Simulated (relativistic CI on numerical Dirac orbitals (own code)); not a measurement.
**Electric-dipole transitions in Cm LII**

Method of calculation: Dirac-Coulomb-Breit CI, KLI orbitals optimised for each configuration, model QED, unscaled Slater integrals (own radial code, finite nucleus).

CI space (outside the closed core [Ar] 3d10): 4s2.4p6.4d9, 4s2.4p6.4d8.4f, 4s2.4p5.4d10, 4s2.4p5.4d9.4f, 4s.4p6.4d10, 4s.4p6.4d9.4f, 4s2.4p6.4d8.5s, 4s2.4p6.4d7.4f.5s, 4s2.4p6.4d8.5p, 4s2.4p6.4d8.5d, 4s2.4p5.4d9.5s. Double excitations out of closed p, d and f shells are left out; levels of such configurations are missing from the list, as are those of other unlisted configurations, and high levels can miss mixing partners.

```csv
λ vac (Å),Lower,Upper,A (s⁻¹),E lower (Ry),E upper (Ry)
19.359,4s2.4p6.4d9 2D_3/2 [2],4s2.4p5.4d10 2P°_1/2 [128],1.86e+13,5.0444,52.1171
19.515,4s2.4p6.4d8.4f 2K°_13/2 [37],4s2.4p5.4d9.4f 2I_11/2 [182],9.58e+12,27.4904,74.1861
27.322,4s2.4p5.4d10 2P°_3/2 [17],4s2.4p5.4d9.4f 2D_5/2 [159],4.39e+12,23.6850,57.0378
28.952,4s2.4p6.4d9 2D_5/2 [1],4s2.4p6.4d8.4f 2P°_3/2 [72],1.05e+13,0.0000,31.4752
29.202,4s2.4p6.4d9 2D_5/2 [1],4s2.4p6.4d8.4f 2F°_7/2 [71],9.10e+12,0.0000,31.2060
29.226,4s2.4p6.4d9 2D_5/2 [1],4s2.4p6.4d8.4f 2D°_5/2 [70],8.64e+12,0.0000,31.1798
29.306,4s2.4p6.4d9 2D_3/2 [2],4s2.4p6.4d8.4f 2F°_5/2 [84],9.09e+12,5.0444,36.1391
29.702,4s2.4p6.4d9 2D_3/2 [2],4s2.4p6.4d8.4f 2D°_3/2 [83],8.05e+12,5.0444,35.7246
34.235,4s2.4p6.4d8.4f 2F°_5/2 [3],4s2.4p5.4d9.4f 4D_3/2 [98],1.48e+12,21.8938,48.5117
34.390,4s2.4p6.4d8.4f 4I°_15/2 [14],4s2.4p5.4d9.4f 4H_13/2 [116],2.95e+12,23.5875,50.0852
34.426,4s2.4p6.4d8.4f 2I°_13/2 [6],4s2.4p5.4d9.4f 2H_11/2 [102],2.19e+12,22.3418,48.8124
34.464,4s2.4p6.4d8.4f 2I°_13/2 [6],4s2.4p5.4d9.4f 4G_11/2 [101],8.35e+11,22.3418,48.7830
34.522,4s2.4p6.4d8.4f 4H°_13/2 [18],4s2.4p5.4d9.4f 4G_11/2 [118],2.21e+12,23.8295,50.2265
34.553,4s2.4p6.4d8.4f 4F°_7/2 [5],4s2.4p5.4d9.4f 4F_5/2 [97],1.62e+12,22.1065,48.4797
34.668,4s2.4p6.4d8.4f 4H°_11/2 [9],4s2.4p5.4d9.4f 4G_9/2 [103],2.52e+12,22.5953,48.8811
34.793,4s2.4p6.4d8.4f 4G°_9/2 [7],4s2.4p5.4d9.4f 4F_7/2 [99],2.20e+12,22.4455,48.6368
36.019,4s2.4p6.4d9 2D_5/2 [1],4s2.4p6.4d8.4f 4G°_7/2 [26],5.82e+11,0.0000,25.2999
36.637,4s2.4p6.4d8.4f 2H°_9/2 [12],4s2.4p5.4d9.4f 2H_9/2 [95],1.06e+12,23.0969,47.9698
37.006,4s2.4p6.4d8.4f 2I°_13/2 [6],4s2.4p5.4d9.4f 2I_13/2 [87],6.76e+11,22.3418,46.9669
37.331,4s2.4p6.4d8.4f 4I°_15/2 [14],4s2.4p5.4d9.4f 4I_15/2 [96],6.54e+11,23.5875,47.9977
```

Terms are leading LS components. Brackets give the number of a level in order of energy, since labels repeat. The list gives strong lines, with weight on those to low levels, without lines whose two gauges differ by over a factor of 2.5, among the lowest 200 of 793 levels, so that lines to higher ones, which can be the strongest, are missing. Levels whose partners in the same complex of configurations lie outside the list can be far off, and so can their lines. Rates are taken at the computed energies, electric ones in the length gauge.

At this charge energies of transitions that change n are usually good to better than 1 %, and those within a shell (Δn = 0) to a few per cent.

Q: From the table, what is the radiative lifetime of 4s2.4p5.4d10 2P°_1/2?

A: The listed rates from this level add up to about 1.86e+13 s⁻¹, 100 % of its decay; with all channels τ = 5.37e-14 s.

LS names give the leading component of a level, which can be under half, so a name can repeat, a term be missing and a line seem to break the LS rules.

Time and hardware: the calculation behind this took 0.69 s (wall time) on one thread of Arm Neoverse V2. The host was shared, so the time is rough.
